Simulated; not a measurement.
Born–Oppenheimer molecular dynamics of C$_{3}$H$_{11}$ClSi (16 atoms, charge 0, multiplicity 1). It starts from a rough guess of a transition structure, not a stationary point.

Level of theory: UKS B3LYP-D4/STO-3G.

| Item | Value |
| --- | --- |
| ensemble | NVE (velocity Verlet) |
| time step | 0.5 fs |
| steps asked | 150 |
| starting velocities drawn for | 600 K |
| seed | 339711 |

Frames 1 fs apart, positions in Å, forces in eV/Å.

Velocities at 45.0 fs (Å/ps):

```
Si -7.05 -14.33 6.56
Cl 8.69 16.50 -5.75
C -11.06 -18.82 2.91
C -4.62 -1.74 -3.70
H 12.45 16.70 -4.67
H 34.90 33.88 -100.30
C -4.18 -1.30 9.40
H 10.29 7.36 6.37
H 1.48 -2.89 -3.19
H -2.94 -18.82 10.13
H 33.18 7.31 -20.30
H 19.21 -8.49 8.89
H -18.33 20.10 5.40
H 32.50 -21.56 6.12
H -18.46 27.62 17.51
H 23.30 18.36 -9.02
```

```xyz
16
Properties=species:S:1:pos:R:3:forces:R:3 time_fs=45.0 energy_less_start_eV=-1.496 T=1431
Si 0.140 -0.469 -0.173 2.69 2.43 0.09
Cl 1.864 2.272 -1.454 -1.57 -2.76 -0.15
C -0.414 -2.215 0.336 2.51 -0.31 0.12
C -1.056 0.332 -1.382 -1.31 2.02 -0.61
H 1.456 -0.521 -0.938 -1.40 -0.55 0.87
H 2.490 3.367 -1.431 1.67 2.93 0.05
C 0.531 0.831 1.303 -0.71 -0.28 0.22
H 0.522 -2.688 0.834 -2.13 0.69 -0.23
H -0.529 -2.811 -0.576 -0.28 0.03 -0.22
H -1.341 -2.308 0.918 0.38 0.10 0.29
H -2.084 0.260 -0.933 0.48 -0.75 -1.06
H -1.023 1.479 -1.550 0.95 -1.98 0.58
H -0.946 -0.105 -2.424 -0.73 0.16 1.38
H 1.535 1.264 1.521 -0.03 -0.74 -1.32
H 0.329 0.334 2.266 -0.64 0.06 -0.01
H -0.117 1.748 1.234 0.14 -1.05 0.00
16
Properties=species:S:1:pos:R:3:forces:R:3 time_fs=46.0 energy_less_start_eV=-1.627 T=1500
Si 0.134 -0.483 -0.167 2.62 2.65 -0.11
Cl 1.872 2.289 -1.460 -0.60 -1.04 0.00
C -0.424 -2.234 0.339 2.76 0.13 0.15
C -1.061 0.331 -1.386 0.25 1.89 -0.31
H 1.462 -0.508 -0.938 -1.58 -0.64 1.00
H 2.532 3.413 -1.531 0.69 1.19 -0.08
C 0.526 0.830 1.313 0.08 -0.13 0.09
H 0.522 -2.677 0.839 -2.13 0.47 -0.25
H -0.528 -2.814 -0.580 -0.32 -0.14 -0.24
H -1.343 -2.327 0.930 0.27 0.06 0.27
H -2.050 0.264 -0.958 -1.07 -0.80 -0.38
H -0.999 1.461 -1.538 0.87 -1.49 0.51
H -0.968 -0.085 -2.412 -0.54 -0.20 0.69
H 1.567 1.239 1.521 -0.80 -0.96 -1.34
H 0.308 0.362 2.284 -0.62 -0.02 0.04
H -0.093 1.761 1.225 0.10 -0.96 -0.03
16
Properties=species:S:1:pos:R:3:forces:R:3 time_fs=47.0 energy_less_start_eV=-1.697 T=1538
Si 0.128 -0.496 -0.160 2.22 2.81 -0.15
Cl 1.881 2.305 -1.466 0.51 0.84 -0.17
C -0.431 -2.253 0.342 2.41 0.69 -0.11
C -1.066 0.332 -1.390 1.72 1.22 0.33
H 1.452 -0.500 -0.929 -1.49 -0.70 0.97
H 2.581 3.470 -1.632 -0.44 -0.72 0.10
C 0.522 0.828 1.322 0.60 -0.42 -0.08
H 0.502 -2.663 0.842 -1.58 0.03 -0.04
H -0.531 -2.818 -0.587 -0.32 -0.23 -0.13
H -1.341 -2.345 0.944 0.17 0.05 0.20
H -2.027 0.260 -0.986 -2.54 -0.75 0.35
H -0.967 1.430 -1.522 0.79 -0.47 0.37
H -0.994 -0.067 -2.394 -0.27 -0.64 -0.32
H 1.590 1.204 1.508 -1.25 -1.00 -1.20
H 0.280 0.390 2.302 -0.50 -0.06 0.00
H -0.068 1.765 1.215 -0.04 -0.64 -0.10
16
Properties=species:S:1:pos:R:3:forces:R:3 time_fs=48.0 energy_less_start_eV=-1.659 T=1519
Si 0.123 -0.508 -0.154 1.53 2.87 -0.02
Cl 1.889 2.321 -1.471 1.30 2.11 -0.49
C -0.437 -2.271 0.345 1.46 1.32 -0.65
C -1.069 0.334 -1.394 2.11 0.02 1.32
H 1.429 -0.498 -0.910 -1.11 -0.74 0.78
H 2.625 3.521 -1.732 -1.24 -2.01 0.43
C 0.518 0.826 1.332 0.72 -1.03 -0.26
H 0.467 -2.648 0.844 -0.50 -0.57 0.39
H -0.537 -2.825 -0.594 -0.29 -0.25 0.08
H -1.338 -2.362 0.960 0.10 0.07 0.07
H -2.027 0.249 -1.011 -2.96 -0.54 0.69
H -0.928 1.394 -1.502 0.71 0.88 0.20
H -1.024 -0.054 -2.380 0.01 -1.00 -1.28
H 1.603 1.160 1.483 -1.32 -0.88 -0.92
H 0.248 0.417 2.319 -0.31 -0.06 -0.13
H -0.044 1.764 1.205 -0.22 -0.19 -0.20
16
Properties=species:S:1:pos:R:3:forces:R:3 time_fs=49.0 energy_less_start_eV=-1.602 T=1487
Si 0.119 -0.519 -0.147 0.57 2.83 0.31
Cl 1.898 2.337 -1.477 1.72 2.73 -0.81
C -0.442 -2.288 0.348 0.20 1.94 -1.29
C -1.071 0.335 -1.397 1.08 -1.36 2.14
H 1.395 -0.504 -0.885 -0.45 -0.75 0.42
H 2.658 3.553 -1.828 -1.67 -2.66 0.76
C 0.515 0.824 1.341 0.36 -1.74 -0.47
H 0.427 -2.638 0.851 0.83 -1.19 0.94
H -0.546 -2.834 -0.601 -0.24 -0.24 0.32
H -1.334 -2.378 0.976 0.03 0.11 -0.10
H -2.055 0.233 -1.030 -1.92 -0.13 0.50
H -0.881 1.367 -1.480 0.61 1.94 0.06
H -1.053 -0.051 -2.377 0.27 -1.06 -1.63
H 1.603 1.108 1.450 -0.99 -0.62 -0.56
H 0.213 0.443 2.336 -0.06 -0.05 -0.29
H -0.021 1.760 1.193 -0.35 0.23 -0.31
16
Properties=species:S:1:pos:R:3:forces:R:3 time_fs=50.0 energy_less_start_eV=-1.576 T=1473
Si 0.115 -0.529 -0.141 -0.59 2.68 0.80
Cl 1.907 2.355 -1.483 1.85 2.88 -1.05
C -0.447 -2.304 0.349 -0.66 2.33 -1.63
C -1.072 0.336 -1.398 -0.43 -2.15 2.19
H 1.357 -0.517 -0.855 0.44 -0.72 -0.07
H 2.675 3.560 -1.916 -1.81 -2.82 1.01
C 0.512 0.820 1.350 -0.44 -2.25 -0.74
H 0.396 -2.640 0.866 1.74 -1.57 1.25
H -0.557 -2.845 -0.605 -0.16 -0.23 0.50
H -1.330 -2.394 0.992 -0.06 0.16 -0.26
H -2.100 0.216 -1.044 -0.22 0.37 0.12
H -0.829 1.357 -1.458 0.34 1.99 -0.04
H -1.080 -0.058 -2.389 0.48 -0.74 -1.13
H 1.593 1.050 1.412 -0.33 -0.31 -0.16
H 0.178 0.469 2.350 0.20 -0.05 -0.43
H -0.002 1.758 1.178 -0.35 0.45 -0.38
16
Properties=species:S:1:pos:R:3:forces:R:3 time_fs=51.0 energy_less_start_eV=-1.582 T=1476
Si 0.110 -0.538 -0.134 -1.75 2.46 1.32
Cl 1.917 2.373 -1.490 1.73 2.65 -1.15
C -0.452 -2.317 0.349 -0.49 2.29 -1.23
C -1.073 0.334 -1.397 -1.42 -2.02 1.57
H 1.323 -0.537 -0.826 1.36 -0.68 -0.58
H 2.675 3.540 -1.995 -1.70 -2.60 1.13
C 0.508 0.814 1.358 -1.45 -2.38 -1.12
H 0.380 -2.656 0.893 1.60 -1.48 0.94
H -0.570 -2.858 -0.605 -0.10 -0.27 0.54
H -1.326 -2.408 1.005 -0.17 0.21 -0.38
H -2.148 0.202 -1.058 1.22 0.79 -0.13
H -0.774 1.366 -1.436 -0.19 0.99 -0.12
H -1.102 -0.072 -2.412 0.68 -0.20 -0.13
H 1.581 0.988 1.372 0.42 -0.02 0.20
H 0.144 0.495 2.360 0.43 -0.10 -0.48
H 0.014 1.761 1.159 -0.19 0.36 -0.38
16
Properties=species:S:1:pos:R:3:forces:R:3 time_fs=52.0 energy_less_start_eV=-1.580 T=1475
Si 0.105 -0.546 -0.127 -2.57 2.21 1.65
Cl 1.927 2.392 -1.497 1.34 2.01 -1.03
C -0.457 -2.329 0.348 0.48 1.89 -0.20
C -1.076 0.331 -1.395 -1.64 -1.37 0.79
H 1.302 -0.564 -0.802 1.97 -0.62 -0.92
H 2.658 3.495 -2.063 -1.31 -1.97 1.01
C 0.504 0.806 1.365 -2.16 -2.11 -1.60
H 0.379 -2.687 0.929 0.65 -0.99 0.09
H -0.583 -2.874 -0.599 -0.05 -0.34 0.45
H -1.324 -2.420 1.014 -0.28 0.25 -0.45
H -2.184 0.196 -1.071 2.05 1.04 -0.19
H -0.721 1.384 -1.415 -0.84 -0.33 -0.23
H -1.117 -0.088 -2.437 0.84 0.29 0.82
H 1.572 0.927 1.333 0.87 0.18 0.50
H 0.115 0.520 2.365 0.58 -0.19 -0.39
H 0.028 1.767 1.137 0.08 0.04 -0.31
16
Properties=species:S:1:pos:R:3:forces:R:3 time_fs=53.0 energy_less_start_eV=-1.557 T=1462
Si 0.099 -0.554 -0.119 -2.74 1.92 1.61
Cl 1.938 2.411 -1.504 0.60 0.87 -0.52
C -0.462 -2.340 0.347 1.48 1.37 0.96
C -1.079 0.328 -1.393 -1.29 -0.71 0.22
H 1.299 -0.596 -0.787 1.96 -0.53 -0.92
H 2.630 3.432 -2.122 -0.58 -0.84 0.51
C 0.497 0.796 1.372 -2.17 -1.65 -2.19
H 0.384 -2.727 0.965 -0.40 -0.37 -0.83
H -0.597 -2.893 -0.589 -0.01 -0.39 0.27
H -1.325 -2.430 1.020 -0.36 0.28 -0.48
H -2.201 0.200 -1.087 2.25 1.12 -0.10
H -0.676 1.399 -1.397 -1.40 -1.33 -0.36
H -1.125 -0.101 -2.453 0.94 0.61 1.42
H 1.571 0.867 1.300 0.76 0.30 0.77
H 0.091 0.542 2.366 0.63 -0.29 -0.19
H 0.043 1.773 1.111 0.33 -0.36 -0.17
16
Properties=species:S:1:pos:R:3:forces:R:3 time_fs=54.0 energy_less_start_eV=-1.514 T=1439
Si 0.092 -0.561 -0.110 -2.25 1.60 1.18
Cl 1.949 2.431 -1.511 -0.47 -0.70 0.52
C -0.466 -2.349 0.347 2.05 0.87 1.80
C -1.084 0.323 -1.390 -0.50 -0.25 -0.06
H 1.315 -0.634 -0.781 1.32 -0.40 -0.58
H 2.596 3.361 -2.176 0.50 0.72 -0.52
C 0.489 0.786 1.376 -1.54 -1.24 -2.81
H 0.386 -2.770 0.994 -1.10 0.16 -1.47
H -0.612 -2.916 -0.576 0.03 -0.38 0.11
H -1.329 -2.437 1.020 -0.39 0.30 -0.47
H -2.197 0.214 -1.104 1.88 1.06 0.11
H -0.644 1.402 -1.381 -1.72 -1.82 -0.46
H -1.124 -0.108 -2.456 0.96 0.71 1.58
H 1.577 0.810 1.274 0.18 0.41 1.02
H 0.073 0.562 2.366 0.59 -0.39 0.07
H 0.061 1.776 1.085 0.48 -0.66 -0.02
16
Properties=species:S:1:pos:R:3:forces:R:3 time_fs=55.0 energy_less_start_eV=-1.481 T=1422
Si 0.085 -0.567 -0.102 -1.41 1.24 0.56
Cl 1.959 2.450 -1.518 -1.49 -2.10 1.80
C -0.468 -2.358 0.348 2.10 0.44 2.15
C -1.089 0.318 -1.388 0.67 0.00 -0.03
H 1.343 -0.675 -0.780 0.35 -0.21 -0.10
H 2.566 3.297 -2.235 1.51 2.12 -1.79
C 0.480 0.774 1.378 -0.64 -1.06 -3.26
H 0.377 -2.812 1.008 -1.35 0.52 -1.71
H -0.625 -2.943 -0.562 0.07 -0.26 0.03
H -1.336 -2.441 1.016 -0.36 0.31 -0.43
H -2.176 0.238 -1.119 0.91 0.89 0.41
H -0.628 1.388 -1.370 -1.75 -1.77 -0.52
H -1.113 -0.109 -2.444 0.91 0.59 1.31
H 1.585 0.757 1.258 -0.50 0.52 1.23
H 0.060 0.579 2.366 0.50 -0.45 0.27
H 0.083 1.773 1.058 0.50 -0.79 0.10
16
Properties=species:S:1:pos:R:3:forces:R:3 time_fs=56.0 energy_less_start_eV=-1.562 T=1466
Si 0.077 -0.573 -0.093 -0.56 0.84 -0.05
Cl 1.969 2.469 -1.524 -1.72 -2.33 2.37
C -0.469 -2.366 0.351 1.65 0.12 2.00
C -1.094 0.314 -1.385 2.03 -0.07 0.31
H 1.374 -0.718 -0.780 -0.58 0.02 0.35
H 2.551 3.252 -2.312 1.73 2.34 -2.36
C 0.470 0.761 1.377 0.14 -1.13 -3.38
H 0.356 -2.849 1.007 -1.17 0.68 -1.56
H -0.639 -2.971 -0.548 0.11 -0.03 0.03
H -1.347 -2.442 1.009 -0.29 0.31 -0.38
H -2.146 0.271 -1.131 -0.50 0.66 0.75
H -0.629 1.357 -1.365 -1.46 -1.17 -0.54
H -1.094 -0.104 -2.420 0.78 0.26 0.63
H 1.588 0.709 1.253 -0.97 0.62 1.34
H 0.053 0.591 2.369 0.40 -0.45 0.31
H 0.111 1.762 1.032 0.41 -0.69 0.17
```

Of the whole run (75 fs, mean temperature of the second half 1517 K): The conserved energy stayed within 0.49 meV per atom of its start (net change 0.27 meV per atom), so the integration is sound. The system heated up, since it started high on the potential surface and ran downhill. A run of 0.075 ps of so small a system gives no equilibrium averages. The orbitals stay closed-shell, which can raise the energy where a bond breaks towards radicals; this wasn't checked here. Limits of this set-up: minimal basis.

The run took 11 min on 1 thread of Arm Neoverse V2, with other jobs on the host, peak memory 0.17 GiB.
